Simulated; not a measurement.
A nudged elastic band was laid between two geometries of CH$_{5}$AlF$_{2}$ (9 atoms, charge 0, multiplicity 1).

The calculation used RKS r2SCAN/def2-SVP.

```
movable images  : 9
climbing image  : yes
spring          : 5.0 eV/Å²
optimiser       : quadratic models (default)
start path      : through a guess of the saddle point
force threshold : 0.05 eV/Å
iteration limit : 60
end points      : relaxed
```

First end point:

```xyz
9
Properties=species:S:1:pos:R:3
Al 0.055 -0.070 0.276
C 0.035 0.188 2.220
H -0.892 -0.156 2.716
H 0.892 -0.279 2.737
H 0.099 1.266 2.455
H 1.367 -0.010 -0.608
F -1.398 0.206 -0.519
F -0.207 -2.107 0.493
H -0.494 -2.199 1.381
```

Last end point:

```xyz
9
Properties=species:S:1:pos:R:3
Al -0.025 -0.513 -0.168
C -0.052 -0.194 2.432
H -1.004 -0.026 2.951
H 0.782 -0.262 3.141
H 0.133 0.676 1.782
H 1.370 0.120 -0.488
F -1.424 0.378 -0.306
F -0.203 -2.172 -0.108
H -0.121 -1.167 1.913
```

Problem. Which bonds break or form, and what moves?

Solution. Bonds broken: Al1–C2, F8–H9. Bonds formed: C2–H9. CH5AlF2 becomes AlF2H + CH4.

Problem. What energy profile does the band end with?

Solution. The run converged. The highest image is number 4 of 0 to 10, 0.042 eV above the first end and 1.646 eV above the last; the last end lies 1.605 eV below the first. Beside the main top the profile has a ripple of under 15 meV (maxima at images 4, 8), which may be a very shallow well or noise. A structure lower than the last end lies on the path between it and the top, so the climb from that side starts below the end, which may itself be a saddle point or a shallow side well. A vibrational analysis at the climbing image gives one clearly imaginary mode, 298i cm⁻¹: a first-order saddle point. The orbitals stay closed-shell, which can raise the energy where a bond breaks towards radicals; this wasn't checked here.

| image | path coordinate (Å) | energy (eV) | Al1–C2 (Å) | F8–H9 (Å) | C2–H9 (Å) |
| --- | --- | --- | --- | --- | --- |
| 0 | 0.00 | 0.000 | 1.96 | 0.94 | 2.58 |
| 1 | 0.66 | 0.010 | 1.96 | 0.94 | 2.56 |
| 2 | 1.33 | 0.027 | 1.97 | 0.94 | 2.48 |
| 3 | 1.99 | 0.028 | 1.97 | 0.94 | 2.40 |
| 4 | 2.65 | 0.042 | 2.03 | 1.02 | 1.70 |
| 5 | 3.32 | -0.937 | 2.27 | 1.59 | 1.18 |
| 6 | 3.99 | -1.585 | 2.57 | 2.11 | 1.11 |
| 7 | 4.65 | -1.617 | 2.57 | 2.43 | 1.10 |
| 8 | 5.32 | -1.610 | 2.58 | 2.32 | 1.10 |
| 9 | 6.00 | -1.615 | 2.59 | 2.28 | 1.10 |
| 10 | 6.67 | -1.605 | 2.62 | 2.26 | 1.10 |

Problem. What is the geometry of the highest image?

Solution. 
```xyz
9
Properties=species:S:1:pos:R:3
Al -0.101 -0.167 0.171
C -0.043 -0.005 2.191
H -0.968 0.547 2.437
H -0.026 -0.818 2.950
H 0.820 0.631 2.453
H 1.083 0.389 -0.705
F -1.649 -0.137 -0.461
F 0.203 -2.050 0.612
H 0.139 -1.550 1.503
```

The run took 4.4 min on 2 threads of Intel(R) Xeon(R) 6975P-C (Granite Rapids), with other jobs on the host, peak memory 0.16 GiB.
